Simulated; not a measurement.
A set of 12 reactions (ligand exchange), with CCSD(T)/CBS values in kJ/mol:

```json
{"reaction": "`[OH][Ge]([SiH3])([Cl])[Cl]` + CH₃OH → `C[O][Ge]([OH])([SiH3])[Cl]` + HCl", "ΔE": "33.4"}
{"reaction": "`[SiH3]O[SiH2]CCl` + `C=N` → `C=N[SiH2]O[SiH3]` + `CCl`", "ΔE": "-51.1"}
{"reaction": "`CC(C)(C)C[Si](Cl)(Cl)Cl` + HBr → `Cl[Si](Cl)(Cl)Br` + `CC(C)(C)C`", "ΔE": "-81.3"}
{"reaction": "`C[N](C)[In]([F])[N](C)C` + H₂S → `C[N](C)[In]([F])[SH]` + `CNC`", "ΔE": "-85.3"}
{"reaction": "`O[SiH2][SiH2][SiH3]` + CH₃SH → `CS[SiH2]O` + `[SiH3][SiH3]`", "ΔE": "-72.3"}
{"reaction": "`N=C[CH2][GeH3]` + `BO` → `B[O][GeH3]` + `CC=N`", "ΔE": "-33.1"}
{"reaction": "`C[O][Ga]([OH])[Cl]` + H–F → `C[O][Ga]([OH])[F]` + HCl", "ΔE": "40.8"}
{"reaction": "`Cl[SiH2]C[SiH2]Cl` + `OCF` → `FCO[SiH2]Cl` + `C[SiH2]Cl`", "ΔE": "-88.0"}
{"reaction": "`C=[C](C)[InH2]` + CH₃SH → `C[S][InH2]` + `C=CC`", "ΔE": "-113.3"}
{"reaction": "`F[SiH2][NH][GeH3]` + `N[SiH](O)F` → `O[SiH](F)N[SiH2]F` + `[NH2][GeH3]`", "ΔE": "9.5"}
{"reaction": "`[SiH3][O][Sn]([Cl])([O][SiH3])[O][SiH3]` + H–F → `[F][Sn]([O][SiH3])([O][SiH3])[O][SiH3]` + HCl", "ΔE": "39.6"}
{"reaction": "`C[O][In]([CH3])[OH]` + H₂S → `C[O][In]([OH])[SH]` + CH₄", "ΔE": "-99.7"}
```

Calculated with an electronic-structure code (gas phase, PBE0-D4/def2-TZVP geometries, no zero-point term in ΔE). CCSD(T)/CBS adds triple-zeta CCSD(T) − MP2 to the extrapolated MP2 energy (def2 sets, frozen cores). This one scheme is used for every species. Functionals use def2-TZVPP. Elements past krypton have def2 core potentials. For Br, Ga, Ge, In, Sn outer-core shells are correlated without core-valence functions, which leaves a few kJ/mol of doubt a bond. Scalar relativity is left out up to krypton. One conformer a species, not always the lowest.

Q: Give the mean, mean absolute and largest difference (level minus CCSD(T)/CBS, kJ/mol) for: PBE-D4, r2SCAN-D4, ωB97M-V, B2PLYP, PBE, r2SCAN, HF/def2-TZVPP, SCS-MP2/def2-TZVPP, CCSD/def2-TZVPP, CCSD(T)/def2-TZVPP, SCS-MP2/def2-QZVPP, HF/CBS(def2), MP2/CBS(def2), CCSD/CBS(def2). (Estimate.)

A: the program gave:
```tsv
level	mean	mean absolute	largest
PBE-D4	1.4	4.6	10.5
r2SCAN-D4	-3.2	4.1	-10.6
ωB97M-V	-1.4	3.0	-9.1
B2PLYP	-4.7	5.3	-9.4
PBE	-1.0	6.2	-12.6
r2SCAN	-4.0	5.1	-12.3
HF/def2-TZVPP	-11.2	12.7	-26.3
SCS-MP2/def2-TZVPP	-2.5	3.7	-8.2
CCSD/def2-TZVPP	-1.1	3.4	-7.1
CCSD(T)/def2-TZVPP	-0.1	2.9	7.0
SCS-MP2/def2-QZVPP	-2.8	3.4	-6.6
HF/CBS(def2)	-11.9	13.3	-25.3
MP2/CBS(def2)	-0.3	3.0	-8.8
CCSD/CBS(def2)	-1.1	1.5	-3.2
```

The largest T1 diagnostic in the set is 0.016, for `C[O][In]([OH])[SH]` (customary mark 0.02).

CCSD(T)/CBS is a level of theory with its own doubt, and the functionals carry their triple-zeta basis error, so these figures describe this set and don't rank the functionals.

Wall-clock times of runs on species here (2 to 20 atoms): PBE-D4/def2-TZVPP single point (43 runs), 0.2 to 15 s each on 2 to 4 threads, plus one NVIDIA H100 GPU for 8 of the runs; B97M-V/def2-TZVPP single point (39 runs), 0.45 to 21 s each on 2 to 4 threads, plus one NVIDIA H100 GPU for 6 of the runs; MP2/def2-QZVPP single point (32 runs), 3.3 to 45 s each on 2 to 4 threads, plus one NVIDIA H100 GPU for 11 of the runs; PBE0-D4/def2-TZVP vibrational analysis (33 runs), 1.2 s to 4.9 min each on 2 to 4 threads, plus one NVIDIA H100 GPU for one of the runs. They ran on various AMD EPYC, Arm Neoverse and Intel Xeon processors (where recorded). Some hosts and some GPUs were shared, and the program was a development build.
